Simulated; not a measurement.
Reactions of C2H7B2F, SMILES `CBB(C)F`.

Calculated with an electronic-structure code (gas phase, PBE0-D4/def2-TZVP geometries, no zero-point term in ΔE). CCSD(T)/CBS adds triple-zeta CCSD(T) − MP2 to the extrapolated MP2 energy (def2 sets, frozen cores). This one scheme is used for every species. DFT in def2-TZVPP. B3LYP here is the variant with VWN-RPA as its local correlation; programs differ in this. For Ga outer-core shells are correlated without core-valence functions, which leaves a few kJ/mol of doubt a bond. Scalar relativity is left out up to krypton. Each species was taken in one conformer, which may not be the lowest.

```
                                                        reaction  ωB97X-V (kJ/mol)  B3LYP-D4 (kJ/mol)  r2SCAN-D4 (kJ/mol)  PBE0-D4 (kJ/mol)  CCSD(T)/CBS(def2) (kJ/mol)
   `CBB(C)F` + `C[SiH2]C[SiH2]O` → `CB(F)[SiH2]O` + `CBC[SiH2]C`                -6                 -8                 -10               -10                          -6
       `CBB(C)F` + `[SiH3]C1=NCO1` → `CBB(C)[SiH3]` + `FC1=NCO1`               178                182                 166               163                         191
                               `CBB(C)F` + H–F → `CB(F)F` + `BC`              -187               -188                -190              -179                        -182
       `CBB(C)F` + `[SiH3]N[SiH3]` → `CBN([SiH3])[SiH3]` + `CBF`              -142               -146                -145              -143                        -148
`CBB(C)F` + `[CH3][AlH][SiH2]C` → `CB(C)F` + `C[BH][AlH][SiH2]C`                -7                 -6                  -9               -11                          -8
  `CBB(C)F` + `C#[C][GaH][CH3]` → `C[BH][GaH][CH3]` + `C#CB(C)F`                -8                -16                 -17               -16                         -12
                       `CBB(C)F` + `C=CCN` → `C=CBB(C)F` + `CCN`               -14                -16                 -14               -14                         -16
                              `CBB(C)F` + CH₃OH → `CBOC` + `CBF`              -179               -183                -182              -175                        -182
                               `CBB(C)F` + H₂O → `CB(O)F` + `BC`              -173               -174                -176              -168                        -170
                 `CBB(C)F` + `O=CC(O)F` → `CBC(O)F` + `CB(F)C=O`                -3                 -7                  -2                 1                          -7
```

Largest T1 diagnostic: 0.015, for `[SiH3]C1=NCO1`.

Wall times of runs on species here (2 to 16 atoms): PBE0-D4/def2-TZVPP single point (29 runs), 0.15 to 9.5 s each on 2 to 4 threads, plus one NVIDIA H100 GPU for 2 of the runs; r2SCAN-D4/def2-TZVPP single point (29 runs), 0.45 to 9 s each on 2 to 4 threads, plus one NVIDIA H100 GPU for 2 of the runs; PBE0-D4/def2-TZVP relaxation (29 runs), 0.76 s to 2.1 min each on 2 to 4 threads, plus one NVIDIA H100 GPU for 2 of the runs; PBE0-D4/def2-TZVP vibrational analysis (19 runs), 0.8 s to 3.5 min each on 2 to 4 threads, plus one NVIDIA H100 GPU for one of the runs. They ran on various AMD EPYC, Arm Neoverse and Intel Xeon processors (where recorded). Some hosts and some GPUs were shared, and the program was a development build.
